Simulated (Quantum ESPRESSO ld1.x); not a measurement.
Species: At. Configuration: [Hg] 6p5.

Calculated with ld1.x of Quantum ESPRESSO 7.5: Dirac Kohn-Sham, PBE, spin-unpolarised, spherical densities, point nucleus; open shells are shared between the two j in proportion to 2j + 1.

Energy parts (eV):
| part | energy |
|---|---|
| total | -623893 |
| kinetic | 736936 |
| electron-nucleus | -1587870 |
| Hartree | 238354 |
| exchange-correlation | -11312 |

Orbitals (lengths in bohr, moments of r in powers of bohr; r(max) is where P^2 peaks):
orbital,occ.,eigenvalue (eV),r(max),<r^4>,<1/r>
1s1/2,2,-95758.3,0.009289,2.949e-07,107.4
2s1/2,2,-17342.7,0.05453,0.00004160,26.72
2p1/2,2,-16674.2,0.03964,0.00002434,26.64
2p3/2,4,-14073.5,0.04771,0.00004102,20.80
3s1/2,2,-4230.49,0.1535,0.001493,9.780
3p1/2,2,-3928.56,0.1428,0.001286,9.682
3p3/2,4,-3342.24,0.1590,0.001886,8.149
3d3/2,4,-2852.35,0.1231,0.001222,8.051
3d5/2,6,-2729.11,0.1275,0.001368,7.719
4s1/2,2,-996.163,0.3439,0.03192,4.167
4p1/2,2,-863.816,0.3409,0.03331,4.054
4p3/2,4,-717.400,0.3733,0.04774,3.526
4d3/2,4,-503.376,0.3632,0.05337,3.334
4d5/2,6,-476.084,0.3729,0.05925,3.218
4f5/2,6,-197.221,0.3255,0.07889,2.905
4f7/2,8,-190.728,0.3298,0.08334,2.861
5s1/2,2,-185.717,0.7371,0.6927,1.770
5p1/2,2,-138.496,0.7677,0.8976,1.651
5p3/2,4,-108.689,0.8422,1.334,1.458
5d3/2,4,-41.6999,0.9501,3.156,1.196
5d5/2,6,-37.7883,0.9780,3.635,1.153
6s1/2,2,-19.2368,1.716,28.43,0.6644
6p1/2,1.66667,-8.8527,1.983,69.01,0.5430
6p3/2,3.33333,-5.8904,2.260,130.8,0.4624

The highest occupied level is 6p3/2 at -5.890 eV. For comparison, the ionisation energy in NIST's Atomic Spectra Database is 9.318 eV (measured). In exact Kohn-Sham theory the highest level is minus the ionisation energy, but local and semilocal functionals leave it too shallow, through self-interaction and a potential that decays too fast; potentials with the right tail come closer. Summed over all electrons, <r^2> = 76.71 bohr^2, which gives a Langevin (diamagnetic) susceptibility term of -60.8 x 10^-6 cm^3/mol.

Beside tabulated values, note that spin-unpolarised runs miss the spin-polarisation part of the exchange energy of open shells.

Cost: the calculation behind this took 2.2 s of wall time on one thread (processor not recorded).
